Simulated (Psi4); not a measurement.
F$_{2}$In, charge +1, singlet, geometry from GFN2-xTB (such geometries of metal compounds can be far from the true shape) (core potentials on In); Psi4 with BLYP/def2-SV(P).

Starting point, a job that works:

The Psi4 input:
```
memory 2 GB

molecule mol {
1 1
  In    0.000000    0.000000    0.000000
  F     0.000000    0.000000    2.027818
  F    -0.000000   -0.000000   -2.027818
}

set basis def2-sv(p)
set reference rks

energy('blyp')
print_variables()
```

It converges to -389.29333 Eh.

Edit:
```diff
 set reference rks
+set scf_type dff
```

### Question
What happens when this is run?

### Answer
scf_type has a value that isn't offered. The program stops before any SCF cycle: `Fatal Error: DFF is not a valid choice`.

Edit:
```diff
 1 1
-  In    0.000000    0.000000    0.000000
-  F     0.000000    0.000000    2.027818
-  F    -0.000000   -0.000000   -2.027818
+In    0.00000000    0.00000000    0.00000000
+F     0.00000000    0.00000000    2.02781766
+F     0.00000000    0.00000000   -0.60834530
 }
```

### Question
Predict the outcome of the edited job.

### Answer
Atom 3 was placed far too close to atom 1. The run ends without an error, but with the wrong result: -369.67958 Eh against -389.29333 Eh for the correct input (19.61 Eh). Signs: nuclear repulsion 229.99 Eh in place of 109.21 Eh.

Edit:
```diff
 molecule mol {
-1 1
+1 3
 set basis def2-sv(p)
-set reference rks
+set reference uks
```

### Question
What does the program do after this edit?

### Answer
The multiplicity was typed as 3. The run ends without an error, but with the wrong result: -389.19407 Eh against -389.29333 Eh for the correct input (62.28 kcal/mol).

Edit:
```diff
 1 1
-  In    0.000000    0.000000    0.000000
-  F     0.000000    0.000000    2.027818
-  F    -0.000000   -0.000000   -2.027818
+In    0.00000000    0.00000000    0.00000000
+Ff     0.00000000    0.00000000    2.02781766
+F    -0.00000000   -0.00000000   -2.02781766
 }
```

### Question
What happens when this is run?

### Answer
The element symbol of atom 2 was typed as Ff. The program stops before any SCF cycle: `qcelemental.exceptions.NotAnElementError: Ff`.
